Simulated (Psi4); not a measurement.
Two rigid molecules brought together: F2 ··· H6Si2 (SMILES FF and [SiH3][SiH3]). Monomers: optimised at B3LYP-D3(BJ) (def2-TZVP), held rigid. Orientation: a random orientation, not optimised. The monomers approach along the line of their centres of mass (distance R); nothing else relaxes.

Geometry at R = 3.60 Å (first 2 atoms: monomer A):
```
10

F      0.6982     0.0000     0.0000
F     -0.6982     0.0000     0.0000
Si     0.9640    -3.3747     1.1285
Si     1.8279    -1.9750     2.7990
H     -0.2958    -4.0081     1.5887
H      1.9383    -4.4430     0.7977
H      0.6807    -2.5945    -0.1007
H      2.1111    -2.7552     4.0283
H      0.8535    -0.9067     3.1297
H      3.0877    -1.3416     2.3390
```

Method: SAPT0/jun-cc-pVDZ, frozen core (Psi4 1.11).

Components in kJ/mol:

```csv
R / Å,electrostatics,exchange,induction,dispersion,total
3.03,-18.09,48.42,-2.73,-8.84,18.76
3.16,-12.60,33.97,-1.89,-7.11,12.38
3.40,-6.34,17.34,-0.93,-4.79,5.27
3.60,-3.52,9.73,-0.51,-3.47,2.24
3.77,-2.11,5.89,-0.30,-2.65,0.83
4.04,-0.93,2.61,-0.12,-1.76,-0.20
4.28,-0.44,1.24,-0.06,-1.24,-0.49
4.63,-0.15,0.41,-0.02,-0.76,-0.52
5.12,-0.03,0.08,0.00,-0.41,-0.36
5.83,0.00,0.01,0.00,-0.18,-0.18
6.77,0.00,0.00,0.00,-0.07,-0.07
8.11,0.00,0.00,0.00,-0.02,-0.02
```
